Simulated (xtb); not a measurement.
xtb input:

```bash
xtb mol.xyz --gfnff --opt tight --chrg 0 --uhf 0
```
mol.xyz:
```
2

Ga    -0.00000000    -0.00000000    -0.79294171
Cl     0.00000000     0.00000000     1.44595253
```

Task: What final total energy does it print?

Result: -0.07868 Eh (GFN-FF).
